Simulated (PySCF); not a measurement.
## Computed structure and properties of [Sm(mal)]2+

System: [Sm(mal)]2+ (singlet in the valence; each metal's 4f electrons, 5 of them, lie in its core potential, out of spins and levels); start: template (C2v). Method: PySCF 2.14.0, RKS PBE0, Sm lcecp-1-SVP with ECP51, O def2-SVP, C def2-SVP, H def2-SVP; non-relativistic Hamiltonian with scalar-relativistic core potentials where named; density fitting; no spin-orbit coupling.

Input of the relaxation:

```python
mol = gto.M(atom='''
Sm     0.00000     0.00000    -0.92818
O      1.40000    -0.00000     1.14002
O     -1.40000     0.00000     1.14002
C      1.24000    -0.00000     2.40002
C     -1.24000     0.00000     2.40002
C      0.00000     0.00000     3.06002
H      2.17000    -0.00000     3.00002
H     -2.17000     0.00000     3.00002
H      0.00000     0.00000     4.14002''',
    basis={'Sm': 'lcecp-1-SVP', 'O': 'def2-SVP', 'C': 'def2-SVP', 'H': 'def2-SVP'},
    ecp={'Sm': 'lcecp-1-SVP'},
    charge=2, spin=0)
mf = dft.RKS(mol, xc='PBE0')
mf.grids.atom_grid = (50, 194)  # f atoms: unpruned, at least (60, 302)
mf = mf.density_fit()  # fitting sets: Sm AutoAux, O def2-universal-JKFIT, C def2-universal-JKFIT, H def2-universal-JKFIT
mf.conv_tol = 1e-08; mf.max_cycle = 55
mf.kernel(dm0)  # dm0: converged density of the start geometry
# quasi-Newton relaxation in Cartesian coordinates to a largest gradient under 0.00045 Eh/bohr, steps kept in the point group
```

Run from Python with OMP_NUM_THREADS=2; the lines above give its settings. Where DIIS fails, smearing, a level shift and second-order steps follow.
It took 36 s on 2 threads of Arm Neoverse V2, with other jobs on the host, from the converged density of the start.

Course of the relaxation:

```tsv
step	energy above end (eV)	largest force component within the symmetry (eV/Å)
0	1.8539	5.644
1	0.9570	5.009
2	0.0592	1.603
3	0.0131	0.694
4	0.0006	0.075
5	0.0001	0.026
6	0.0000	0.014
7	0.0000	0.001
```

Relaxed geometry (C2v):

```xyz
9

Sm    0.0000    0.0000   -0.5628
O     1.3030    0.0000    1.0740
O    -1.3030    0.0000    1.0740
C     1.2177    0.0000    2.3725
C    -1.2177    0.0000    2.3725
C     0.0000    0.0000    3.0486
H     2.1752    0.0000    2.9159
H    -2.1752    0.0000    2.9159
H     0.0000    0.0000    4.1412
```

```json
{"contact": "Sm1–O2 (mal)", "Å": "2.092"}
```

On the finer grid (75, 302):

```yaml
HOMO: -16.81 eV
LUMO: -12.31 eV
Dipole_about_the_centre_of_mass: 0.60 D
Set_of_Mulliken_populations_of_Sm1_outside_the_core_potential: s 2.09, p 6.08, d 0.91, f 0.07
D3_BJ_dispersion_energy_not_in_the_energies: -0.198 eV
```

```json
{"atom": "Sm1", "Mulliken (e)": "1.86", "Löwdin (e)": "1.59", "spin (e)": "0.00"}
{"atom": "O2", "Mulliken (e)": "-0.42", "Löwdin (e)": "-0.16", "spin (e)": "0.00"}
{"atom": "O3", "Mulliken (e)": "-0.42", "Löwdin (e)": "-0.16", "spin (e)": "0.00"}
{"atom": "C4", "Mulliken (e)": "0.32", "Löwdin (e)": "0.26", "spin (e)": "0.00"}
{"atom": "C5", "Mulliken (e)": "0.32", "Löwdin (e)": "0.26", "spin (e)": "0.00"}
{"atom": "C6", "Mulliken (e)": "-0.14", "Löwdin (e)": "-0.08", "spin (e)": "0.00"}
{"atom": "H7", "Mulliken (e)": "0.17", "Löwdin (e)": "0.09", "spin (e)": "0.00"}
{"atom": "H8", "Mulliken (e)": "0.17", "Löwdin (e)": "0.09", "spin (e)": "0.00"}
{"atom": "H9", "Mulliken (e)": "0.16", "Löwdin (e)": "0.10", "spin (e)": "0.00"}
```

The 4f levels lie in the core potential and are missing. Their spin isn't counted.

On the grid (50, 194), as all that follows. Harmonic modes: a minimum; lowest 161 cm⁻¹ (negative: unstable), highest 3246 cm⁻¹, zero-point energy 1.572 eV.

Taking off one mal (charge -1, singlet; the rest: singlet) in vacuum, both parts rigid, costs 25.86 eV; the small basis without counterpoise inflates it. Most of it is the attraction of opposite charges; other ways to part are cheaper, and one spin state was tried for the rest.

Rigid scan of mal along the line from its metal:

| distance to the donors' midpoint (Å) | energy (eV) |
| --- | --- |
| 1.34 | 1.637 |
| 1.44 | 0.669 |
| 1.54 | 0.153 |
| 1.64 | 0.000 |
| 1.74 | 0.127 |
| 1.84 | 0.458 |
| 2.04 | 1.499 |

One start shape was tried, so this needn't be the lowest isomer.

An lcecp potential fixes the number of 4f electrons, so in runs with it no electron can move into or out of that shell.
